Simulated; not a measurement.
CH6BNS can be A, `BNCS`, or B, `CB(N)S`.

Computed with an electronic-structure code on PBE0-D4/def2-TZVP structures; ΔE is electronic, products minus reactants. CCSD(T)/CBS adds triple-zeta CCSD(T) − MP2 to the extrapolated MP2 energy (def2 sets, frozen cores). Functionals use def2-TZVPP. B3LYP here is the variant with VWN-RPA as its local correlation; programs differ in this. Each species was taken in one conformer, which may not be the lowest.

Question: Which isomer does CCSD(T)/CBS put lower? Give the gap. (Best estimate.)

Answer: Computed: B, by 185.1 kJ/mol.

Question: Give E(B) − E(A) in kJ/mol with PBE-D4, B3LYP-D4, r2SCAN-D4, ωB97M-V, CCSD(T)/def2-SVP, BLYP-D4, LDA (SPW92). (An estimate is asked.)

Answer: Computed: PBE-D4 -183.4, B3LYP-D4 -180.6, r2SCAN-D4 -192.4, ωB97M-V -185.2, CCSD(T)/def2-SVP -181.5, BLYP-D4 -175.8, LDA (SPW92) -185.8. None reverses the order clearly.

Question: Does the order hold for the free energy at 298.15 K (harmonic terms from PBE0-D4)? (Estimate.)

Answer: Computed: Yes: G(B) − G(A) = -183.5 kJ/mol, for one conformer each. Modes under 60 cm⁻¹, often nearly free rotors, make the harmonic entropy too high.

Largest T1 diagnostic: 0.013.

At CCSD(T), def2-SVP lies +3.6 kJ/mol from the extrapolated value and def2-TZVPP +1.5 kJ/mol. From BLYP to BHLYP (50 % exact exchange), in def2-TZVPP and without D4, E(B) − E(A) moves by −8.2 kJ/mol.

Wall times of runs on species here (10 atoms): BLYP-D4/def2-TZVPP single point (2 runs), 1.9 to 3.4 s each; CCSD(T)/def2-SVP single point (2 runs), 3.4 to 4.5 s each; wB97M-V/def2-TZVPP single point (2 runs), 8.5 to 15 s each; PBE0-D4/def2-TZVP vibrational analysis (2 runs), 1.9 to 2.9 min each. They ran on 2 threads of Intel Xeon Platinum 8375C (where recorded). Some hosts were shared, so the times are rough. The program was a development build.
